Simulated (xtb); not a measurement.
xtb input (GFN1-xTB):

```bash
xtb mol.xyz --gfn 1 --sp --chrg 0 --uhf 1
```
mol.xyz:
```
2

Si    -0.00000000    -0.00000000    -1.14275119
Cl     0.00000000     0.00000000     0.94108922
```

Output:

```
-----------------------------------------------------------
     |                   =====================                   |
     |                           x T B                           |
     |                   =====================                   |
     |                         S. Grimme                         |
     |          Mulliken Center for Theoretical Chemistry        |
     |                    University of Bonn                     |
      -----------------------------------------------------------

   xtb is free software: you can redistribute it and/or modify it under
   the terms of the GNU Lesser General Public License as published by
   the Free Software Foundation, either version 3 of the License, or
   (at your option) any later version.

   xtb is distributed in the hope that it will be useful,
   but WITHOUT ANY WARRANTY; without even the implied warranty of
   MERCHANTABILITY or FITNESS FOR A PARTICULAR PURPOSE.  See the
   GNU Lesser General Public License for more details.

   Cite this work as:
   * C. Bannwarth, E. Caldeweyher, S. Ehlert, A. Hansen, P. Pracht,
     J. Seibert, S. Spicher, S. Grimme, WIREs Comput. Mol. Sci., 2020, 11,
     e01493. DOI: 10.1002/wcms.1493

   for GFN2-xTB:
   * C. Bannwarth, S. Ehlert and S. Grimme., J. Chem. Theory Comput., 2019,
     15, 1652-1671. DOI: 10.1021/acs.jctc.8b01176
   for GFN1-xTB:
   * S. Grimme, C. Bannwarth, P. Shushkov, J. Chem. Theory Comput., 2017,
     13, 1989-2009. DOI: 10.1021/acs.jctc.7b00118
   for GFN0-xTB:
   * P. Pracht, E. Caldeweyher, S. Ehlert, S. Grimme, ChemRxiv, 2019, preprint.
     DOI: 10.26434/chemrxiv.8326202.v1
   for GFN-FF:
   * S. Spicher and S. Grimme, Angew. Chem. Int. Ed., 2020, 59, 15665-15673.
     DOI: 10.1002/anie.202004239

   for ALPB and GBSA implicit solvation:
   * S. Ehlert, M. Stahn, S. Spicher, S. Grimme, J. Chem. Theory Comput.,
     2021, 17, 4250-4261. DOI: 10.1021/acs.jctc.1c00471

   for ddCOSMO and CPCM-X implicit solvation:
   * M. Stahn, S. Ehlert, S. Grimme, J. Phys. Chem. A,
     2023, XX, XXXX-XXXX. DOI: 10.1021/acs.jpca.3c04382

   for DFT-D4:
   * E. Caldeweyher, C. Bannwarth and S. Grimme, J. Chem. Phys., 2017,
     147, 034112. DOI: 10.1063/1.4993215
   * E. Caldeweyher, S. Ehlert, A. Hansen, H. Neugebauer, S. Spicher,
     C. Bannwarth and S. Grimme, J. Chem. Phys., 2019, 150, 154122.
     DOI: 10.1063/1.5090222
   * E. Caldeweyher, J.-M. Mewes, S. Ehlert and S. Grimme, Phys. Chem. Chem. Phys.
     2020, 22, 8499-8512. DOI: 10.1039/D0CP00502A

   for sTDA-xTB:
   * S. Grimme and C. Bannwarth, J. Chem. Phys., 2016, 145, 054103.
     DOI: 10.1063/1.4959605

   in the mass-spec context:
   * V. Asgeirsson, C. Bauer and S. Grimme, Chem. Sci., 2017, 8, 4879.
     DOI: 10.1039/c7sc00601b
   * J. Koopman and S. Grimme, ACS Omega 2019, 4, 12, 15120-15133.
     DOI: 10.1021/acsomega.9b02011

   for metadynamics refer to:
   * S. Grimme, J. Chem. Theory Comput., 2019, 155, 2847-2862
     DOI: 10.1021/acs.jctc.9b00143

   for SPH calculations refer to:
   * S. Spicher and S. Grimme, J. Chem. Theory Comput., 2021, 17, 1701-1714
     DOI: 10.1021/acs.jctc.0c01306

   for ONIOM refer to:
   * C. Plett, A. Katbashev, S. Ehlert, S. Grimme, M. Bursch,
     Phys. Chem. Chem. Phys., 2023, 25, 17860-17868. DOI: 10.1039/D3CP02178E

   for DIPRO refer to:
   * J. Kohn, N. Gildemeister, S. Grimme, D. Fazzi, A. Hansen,
     J. Chem. Phys., 2023, just accepted.

   for PTB refer to:
   * S. Grimme, M. Mueller, A. Hansen, J. Chem. Phys., 2023, 158, 124111.
     DOI: 10.1063/5.0137838

   with help from (in alphabetical order)
   P. Atkinson, C. Bannwarth, F. Bohle, G. Brandenburg, E. Caldeweyher
   M. Checinski, S. Dohm, S. Ehlert, S. Ehrlich, I. Gerasimov, C. Hölzer
   A. Katbashev, J. Kohn, J. Koopman, C. Lavigne, S. Lehtola, F. März, M. Müller,
   F. Musil, H. Neugebauer, J. Pisarek, C. Plett, P. Pracht, F. Pultar,
   J. Seibert, P. Shushkov, S. Spicher, M. Stahn, M. Steiner, T. Strunk,
   J. Stückrath, T. Rose, and J. Unsleber

   ID    Z sym.   atoms
    1   14 Si     1
    2   17 Cl     2

           -------------------------------------------------
          |                Calculation Setup                |
           -------------------------------------------------

           -------------------------------------------------
          |                 G F N 1 - x T B                 |
           -------------------------------------------------

        Reference                      10.1021/acs.jctc.7b00118
      * Hamiltonian:
        H0-scaling (s, p, d)           1.850000    2.250000    2.000000
        zeta-weighting                 0.000000
      * Dispersion:
        s8                             2.400000
        a1                             0.630000
        a2                             5.000000
        s9                             0.000000
      * Repulsion:
        kExp                           1.500000
        rExp                           1.000000
      * Coulomb:
        alpha                          2.000000
        third order                    atomic
        anisotropic                    false
      * Halogen bond correction:
        rad-scale                      1.300000
        damping                        0.440000

          ...................................................
          :                      SETUP                      :
          :.................................................:
          :  # basis functions                  20          :
          :  # atomic orbitals                  18          :
          :  # shells                            6          :
          :  # electrons                        11          :
          :  # halogen bonds                     0          :
          :  max. iterations                   250          :
          :  Hamiltonian                  GFN1-xTB          :
          :  restarted?                      false          :
          :  GBSA solvation                  false          :
          :  PC potential                    false          :
          :  electronic temp.          300.0000000     K    :
          :  accuracy                    1.0000000          :
          :  -> integral cutoff          0.2500000E+02      :
          :  -> integral neglect         0.1000000E-07      :
          :  -> SCF convergence          0.1000000E-05 Eh   :
          :  -> wf. convergence          0.2000000E-04 e    :
          :  Broyden damping             0.4000000          :
          :  net charge                          0          :
          :  unpaired electrons                  1          :
          ...................................................

 iter      E             dE          RMSdq      gap      omega  full diag
   1     -6.0312458 -0.603125E+01  0.394E+00    0.00       0.0  T
   2     -6.0401047 -0.885883E-02  0.225E+00    0.00       1.0  T
   3     -6.0403894 -0.284775E-03  0.872E-01    0.00       1.0  T
   4     -6.0404106 -0.211425E-04  0.504E-02    0.00       1.4  T
   5     -6.0404106 -0.180507E-07  0.183E-02    0.00       3.9  T
   6     -6.0404111 -0.474377E-06  0.105E-03    0.00      67.1  T
   7     -6.0404111 -0.782912E-09  0.507E-04    0.00     139.5  T
   8     -6.0404111 -0.142260E-09  0.237E-06    0.00   29781.1  T
   9     -6.0404111 -0.621725E-14  0.386E-07    0.00  100000.0  T

   *** convergence criteria satisfied after 9 iterations ***

         #    Occupation            Energy/Eh            Energy/eV
      -------------------------------------------------------------
         1        2.0000           -0.8859681             -24.1084
         2        2.0000           -0.5415645             -14.7367
         3        2.0000           -0.4657416             -12.6735
         4        2.0000           -0.4657416             -12.6735
         5        2.0000           -0.4206919             -11.4476
         6        0.5000           -0.2587575              -7.0411 (HOMO)
         7        0.5000           -0.2587575              -7.0411 (LUMO)
         8                         -0.1780444              -4.8448
         9                         -0.0689911              -1.8773
        10                         -0.0689911              -1.8773
        11                         -0.0345779              -0.9409
       ...                                ...                  ...
        18                          0.5852762              15.9262
      -------------------------------------------------------------
                  HL-Gap            0.0000000 Eh            0.0000 eV
             Fermi-level           -0.2992411 Eh           -8.1428 eV

 SCC (total)                   0 d,  0 h,  0 min,  0.002 sec
 SCC setup                      ...        0 min,  0.000 sec (  3.338%)
 Dispersion                     ...        0 min,  0.000 sec (  1.961%)
 classical contributions        ...        0 min,  0.000 sec (  1.118%)
 integral evaluation            ...        0 min,  0.000 sec ( 23.311%)
 iterations                     ...        0 min,  0.001 sec ( 44.152%)
 molecular gradient             ...        0 min,  0.000 sec ( 21.009%)
 printout                       ...        0 min,  0.000 sec (  4.740%)

         :::::::::::::::::::::::::::::::::::::::::::::::::::::
         ::                     SUMMARY                     ::
         :::::::::::::::::::::::::::::::::::::::::::::::::::::
         :: total energy              -6.031997738568 Eh    ::
         :: gradient norm              0.011566747093 Eh/a0 ::
         :: HOMO-LUMO gap              0.000000000000 eV    ::
         ::.................................................::
         :: SCC energy                -6.040411077295 Eh    ::
         :: -> electrostatic           0.002650573279 Eh    ::
         :: repulsion energy           0.008854325556 Eh    ::
         :: dispersion energy         -0.000440986830 Eh    ::
         :: halogen bond corr.         0.000000000000 Eh    ::
         :: add. restraining           0.000000000000 Eh    ::
         :: total charge              -0.000000000000 e     ::
         :::::::::::::::::::::::::::::::::::::::::::::::::::::

           -------------------------------------------------
          |                Property Printout                |
           -------------------------------------------------

    * Orbital Energies and Occupations

         #    Occupation            Energy/Eh            Energy/eV
      -------------------------------------------------------------
         1        2.0000           -0.8859681             -24.1084
         2        2.0000           -0.5415645             -14.7367
         3        2.0000           -0.4657416             -12.6735
         4        2.0000           -0.4657416             -12.6735
         5        2.0000           -0.4206919             -11.4476
         6        0.5000           -0.2587575              -7.0411 (HOMO)
         7        0.5000           -0.2587575              -7.0411 (LUMO)
         8                         -0.1780444              -4.8448
         9                         -0.0689911              -1.8773
        10                         -0.0689911              -1.8773
        11                         -0.0345779              -0.9409
        12                         -0.0345779              -0.9409
        13                         -0.0111825              -0.3043
        14                         -0.0111825              -0.3043
        15                          0.0014834               0.0404
        16                          0.0920372               2.5045
        17                          0.0920372               2.5045
        18                          0.5852762              15.9262
      -------------------------------------------------------------
                  HL-Gap            0.0000000 Eh            0.0000 eV
Note: The following floating-point exceptions are signalling: IEEE_DENORMAL
normal termination of xtb
             Fermi-level           -0.2992411 Eh           -8.1428 eV

  Mulliken/CM5 charges         n(s)   n(p)   n(d)
     1Si    0.18085  0.14109   1.878  1.599  0.342
     2Cl   -0.18085 -0.14109   1.898  5.267  0.016

Wiberg/Mayer (AO) data.
largest (>0.10) Wiberg bond orders for each atom

 ---------------------------------------------------------------------------
     #   Z sym  total        # sym  WBO       # sym  WBO       # sym  WBO
 ---------------------------------------------------------------------------
     1  14 Si   1.413 --     2 Cl   1.413
     2  17 Cl   1.413 --     1 Si   1.413
 ---------------------------------------------------------------------------

Topologies differ in total number of bonds
Writing topology from bond orders to xtbtopo.mol

 dipole moment from electron density (au)
     X       Y       Z
   0.0000   0.0000  -0.8801  total (Debye):    2.237

           -------------------------------------------------
          | TOTAL ENERGY               -6.031997738568 Eh   |
          | GRADIENT NORM               0.011566747093 Eh/α |
          | HOMO-LUMO GAP               0.000000000000 eV   |
           -------------------------------------------------

------------------------------------------------------------------------
------------------------------------------------------------------------
 total:
 SCF:
```
